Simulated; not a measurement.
Reactions of C$_{3}$H$_{6}$Ge, SMILES `C#[C][GeH2][CH3]`.

Computed with an electronic-structure code on PBE0-D4/def2-TZVP structures; ΔE is electronic, products minus reactants. CBS: MP2 limit from def2 TZ/QZ plus the TZ coupled-cluster correction, frozen cores. This one scheme is used for every species. def2 core potentials past Kr. For Ge, Se, Sn, Ti outer-core shells are correlated without core-valence functions, which leaves a few kJ/mol of doubt a bond. Scalar relativity is left out up to krypton. One conformer a species, not always the lowest.

Order these by ΔE at CCSD(T)/CBS, lowest first. (An estimate is asked.)
A. `C#[C][GeH2][CH3]` + `C=CCl` → `C=C(C)Cl` + `C#[C][GeH3]`
B. `C#[C][GeH2][CH3]` + `C=C(N)CN` → `C#[C][GeH2][NH2]` + `C=C(C)CN`
C. `C#[C][GeH2][CH3]` + `OB(O)F` → `[CH3][GeH2][B](O)O` + `C#CF`
D. `C#[C][GeH2][CH3]` + `[Cl][SnH3]` → `C#[C][SnH2][Cl]` + `[CH3][GeH3]`
E. `C#[C][GeH2][CH3]` + `[OH][Ti]([F])([SH])[Cl]` → `C[O][Ti]([F])([SH])[Cl]` + `C#[C][GeH3]`
F. `C#[C][GeH2][CH3]` + `CC(O)O` → `C#COC(C)O` + `[CH3][GeH3]`
G. `C#[C][GeH2][CH3]` + `[SiH3]CC=[Se]` → `[CH3][GeH2][CH]=[Se]` + `C#CC[SiH3]`
H. `C#[C][GeH2][CH3]` + H–F → `[CH3][GeH2][F]` + acetylene

H (-9.1 kcal/mol), B (-3.3 kcal/mol), D (+0.5 kcal/mol), A (+3.7 kcal/mol), G (+7.8 kcal/mol), E (+16.2 kcal/mol), F (+28.2 kcal/mol), C (+77.4 kcal/mol).

Largest T1 diagnostic: 0.025, for `[OH][Ti]([F])([SH])[Cl]`, so its coupled-cluster energy is less sure.

Wall-clock times of runs on species here (2 to 14 atoms): PBE0-D4/def2-TZVP relaxation (23 runs), 0.76 to 58 s each on 2 to 4 threads, plus one NVIDIA H100 GPU for 2 of the runs; PBE0-D4/def2-TZVP vibrational analysis (17 runs), 1.2 s to 6.3 min each on 2 to 4 threads. They ran on various AMD EPYC, Arm Neoverse and Intel Xeon processors (where recorded). Some hosts and some GPUs were shared, so the times are rough. The program was a development build.
